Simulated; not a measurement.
The gradient vanishes at this geometry of GeH5Si (point group C2v).

```xyz
7

Si    -1.2269     0.0002     0.0000
Ge     0.9845    -0.0005     0.0000
H     -1.9903     1.2692     0.0000
H     -1.9908    -1.2686     0.0000
H      2.5316     0.0006     0.0000
H      0.8469    -1.6103     0.0000
H      0.8450     1.6095     0.0000
```
Charge 0, spin multiplicity 2.

Question: A frequency calculation with PBE0/def2-TZVP, unrestricted follows. What does it show?

Answer: Saddle of order 3, 1767i, 287i, 155i cm⁻¹. Vibrational wavenumbers (cm⁻¹): 1767i, 287i, 155i, 384, 388, 459 (the lowest ones). The lowest imaginary mode moves mainly H7, H6, H5. Stepping along it and relaxing lowers the energy by 3.11 eV: the bonds are kept (that point against this one: Ge–Si 2.38 against 2.21 Å; Ge–H 1.54 against 1.55/1.62 Å; sorted bond angles differing by up to 69°, perhaps another electronic state), and the point group is then Cs (first-order saddle, 117i cm⁻¹). Further pushes lead 0.026 eV lower still, to a minimum (same bonds; Cs). At the final point <S²> = 0.75.  So large a drop along so stiff a mode may mean that the electronic configuration changes on the way.
